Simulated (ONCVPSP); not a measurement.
# indium (In): ONCV pseudisation with PBEsol, scalar-relativistic reference atom.

In (Z = 49), optimised norm-conserving Vanderbilt (ONCV), made with ONCVPSP 4.0.1 (PBEsol, scalar-relativistic). Core [Ar] 3d10, reference 4s2 4p6 4d10 5s2 5p1. Waves: 4s+5s: rc 1.15 bohr, ncon 5, nbas 9, qcut 8 1/bohr, 2 projectors; 4p+5p: rc 1.25 bohr, ncon 3, nbas 6, qcut 11.8 1/bohr, 2 projectors; 4d: rc 1.35 bohr, ncon 4, nbas 9, qcut 10.4 1/bohr, 2 projectors, debl 1.3 Ha. Local part: polynomial inside 1.00 bohr (lpopt 5, dvloc0 -1 Ha). Core correction: none.

All-electron outer shells of the reference configuration (PBEsol, scalar-relativistic, ld1.x):

```json
{"shell": "3p", "level (eV)": "-648.82", "outermost node (bohr)": "0.14", "outermost maximum (bohr)": "0.31"}
{"shell": "3d", "level (eV)": "-432.69", "outermost node (bohr)": "–", "outermost maximum (bohr)": "0.26"}
{"shell": "4s", "level (eV)": "-119.51", "outermost node (bohr)": "0.41", "outermost maximum (bohr)": "0.77"}
{"shell": "4p", "level (eV)": "-78.02", "outermost node (bohr)": "0.42", "outermost maximum (bohr)": "0.82"}
{"shell": "4d", "level (eV)": "-18.59", "outermost node (bohr)": "0.40", "outermost maximum (bohr)": "0.94"}
{"shell": "5s", "level (eV)": "-8.25", "outermost node (bohr)": "1.02", "outermost maximum (bohr)": "2.16"}
{"shell": "5p", "level (eV)": "-2.52", "outermost node (bohr)": "1.14", "outermost maximum (bohr)": "2.85"}
```

Question: Does the generator finish with these settings?

Answer: Yes, a potential is produced and its reference levels are reproduced.

Question: Estimate the cutoffs (Ha) at which the residual kinetic energy of the hardest occupied pseudo-wave falls to 1 and 0.1 mHa per electron.

Answer: 126 Ha and 170 Ha.

Question: Does the potential have ghost states?

Answer: No bound ghost flagged; GHOST(+) flagged for s at 321.5 eV.

Question: Which valence shell sets the plane-wave cutoff?

Answer: 4s: 126 Ha for 1 mHa per electron, against 47 Ha for 4p.

Its largest configuration-test error is -82 meV (4s1 4p6 4d10 5s2 5p1). 1 of 4 tests not solved or not reliable.

Time and hardware: the ONCVPSP run behind this needed 6.8 s on one thread (processor not recorded).
